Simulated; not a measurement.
All-electron atom: In V in [Ar] 3d10 4s2 4p5 4d9 5s1 (not the ground configuration). Method: scalar-relativistic Kohn-Sham, OLYP, spin-polarised, spherical densities, point nucleus; open shells are filled with parallel spins first (spin-orbit coupling, left out, can overturn this in heavy ions); computed with a radial shooting solver on a logarithmic mesh with Libxc functionals.

Normalised radial functions P(r) = r R(r), r in bohr:

```
   r/bohr * 4s down, o 4d up, + 5s down (the largest magnitude, 1.21, reaches the edge; | marks zero, & curves that meet)
 0.001023                             &*
 0.001354                             o+*
 0.001792                             o+*
  0.00239                             o+*
 0.003162                             o+ *
 0.004183                             o + *
 0.005535                             o +  *
 0.007383                             o +  *
 0.009768                             o +   *
  0.01292                             o  +  *
   0.0171                             o +   *
  0.02281                             o +  *
  0.03018                             |& *
  0.03993                            *+o
  0.05283                       *   + | o
  0.07047                   *     +   |   o
  0.09324                   *     +   |     o
   0.1234                       *   + |        o
   0.1632                             | + *       o
   0.2177                             |    +      o *
    0.288                             |     +  o      *
   0.3811                             |+o  *
   0.5043                *   o  +     |
   0.6672  *       o        +         |
   0.8899  *  o                   +   |
    1.177        o   *                |      +
    1.558               o      *      |               +
    2.061                      o    * |                 +
    2.749                           o *           +
    3.638                             &    +
    4.813                             &+
    6.369                             &
```

4s down: eigenvalue -174.59 eV, 3 radial nodes at r = 0.0372, 0.149, 0.413 bohr, <r> = 0.838 bohr, 90 % of the charge inside 1.21 bohr. 4d up: eigenvalue -72.709 eV, 1 radial node at r = 0.399 bohr, <r> = 1.07 bohr, 90 % of the charge inside 1.63 bohr. 5s down (empty): eigenvalue -47.073 eV, 4 radial nodes at r = 0.0372, 0.148, 0.399, 0.994 bohr, <r> = 2.08 bohr, 90 % of the charge inside 2.97 bohr.

The calculation behind this took 0.3 s of wall time on one thread (processor not recorded).
